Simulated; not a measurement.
A set of 12 reactions (ligand exchange), with CCSD(T)/CBS values in kJ/mol:

```
                                                              reaction      ΔE
                    `N[Si](O)(F)Cl` + H₂Te → `O[Si](F)(Cl)[TeH]` + NH₃    19.6
                           `C[O][Mg][CH3]` + H–F → `C[O][Mg][F]` + CH₄  -188.1
         `N[SiH](O)[SiH2][SiH3]` + NH₃ → `N[SiH](N)O` + `[SiH3][SiH3]`   -73.8
`C=[C]([AlH2])[GeH3]` + `CC(O)=S` → `CC(=S)[O][GeH3]` + `C=[CH][AlH2]`    -2.3
             `[NH2][In]([F])[Br]` + NH₃ → `[NH2][In]([NH2])[Br]` + H–F    42.5
        `CC(F)=C=C[SiH3]` + `O=C[TeH]` → `O=C[Te][SiH3]` + `C=C=C(C)F`   -54.3
                                     `CC(N)BF` + `BO` → `BOBF` + `CCN`  -121.7
     `O[SiH](F)N[Si](O)(F)F` + `CBO` → `CBO[SiH](O)F` + `N[Si](O)(F)F`   -30.6
                                         `C=CBI` + HCl → `C=CBCl` + HI   -17.7
              `C[O][GeH]([F])[F]` + CH₃SH → `C[O][GeH]([F])[S]C` + H–F    15.8
               `C=C[SiH2][SnH3]` + `FCS` → `FC[S][SnH3]` + `C=C[SiH3]`   -30.5
           `[OH][SnH2][SH]` + `N[SiH3]` → `[OH][SnH2][NH][SiH3]` + H₂S    47.1
```

Isolated molecules relaxed with PBE0-D4/def2-TZVP; ΔE leaves out vibrations. CCSD(T)/CBS is the MP2 limit (def2-TZVPP, def2-QZVPP) plus CCSD(T) − MP2 in def2-TZVPP, frozen cores. This one scheme is used for every species. DFT in def2-TZVPP. B3LYP here is the variant with VWN-RPA as its local correlation; programs differ in this. Elements past krypton have def2 core potentials. For Br, Ge, I, In, Mg, Sn, Te outer-core shells are correlated without core-valence functions, which leaves a few kJ/mol of doubt a bond. Scalar relativity is left out up to krypton. Each species was taken in one conformer, which may not be the lowest.

Problem. Give the mean, mean absolute and largest difference (level minus CCSD(T)/CBS, kJ/mol) for: PBE-D4, B3LYP-D4, ωB97X-V, ωB97M-V, B2PLYP, PBE, r2SCAN, PBE0, B3LYP, SCS-MP2/def2-TZVPP, CCSD/def2-TZVPP, CCSD(T)/def2-TZVPP, SCS-MP2/def2-QZVPP, MP2/CBS(def2). (Best estimate.)

Solution. The program gave:
```tsv
level	mean	mean absolute	largest
PBE-D4	4.7	7.8	20.0
B3LYP-D4	1.0	5.1	11.6
ωB97X-V	1.8	5.4	12.3
ωB97M-V	1.6	4.8	-9.3
B2PLYP	0.5	6.3	14.2
PBE	5.1	7.3	15.9
r2SCAN	2.2	5.2	13.8
PBE0	3.8	4.9	12.9
B3LYP	1.7	8.6	18.3
SCS-MP2/def2-TZVPP	-1.0	5.1	11.3
CCSD/def2-TZVPP	1.1	4.8	12.8
CCSD(T)/def2-TZVPP	1.2	2.9	8.7
SCS-MP2/def2-QZVPP	-1.8	4.4	-10.5
MP2/CBS(def2)	-2.2	3.7	-7.9
```

The largest T1 diagnostic in the set is 0.017, for `CC(O)=S` (customary mark 0.02).

CCSD(T)/CBS is a level of theory with its own doubt, and the functionals carry their triple-zeta basis error, so these figures describe this set and don't rank the functionals.

Wall times of runs on species here (2 to 14 atoms): PBE-D4/def2-TZVPP single point (44 runs), 0.2 to 12 s each on 2 to 4 threads, plus one NVIDIA H100 GPU for 3 of the runs; B97M-V/def2-TZVPP single point (33 runs), 0.45 to 15 s each on 2 to 4 threads; MP2/def2-QZVPP single point (33 runs), 4.1 to 69 s each on 2 to 4 threads, plus one NVIDIA H100 GPU for 3 of the runs; PBE0-D4/def2-TZVP vibrational analysis (33 runs), 1.2 s to 4.2 min each on 2 to 4 threads. They ran on various AMD EPYC, Arm Neoverse and Intel Xeon processors (where recorded). Some hosts and some GPUs were shared, and the program was a development build.
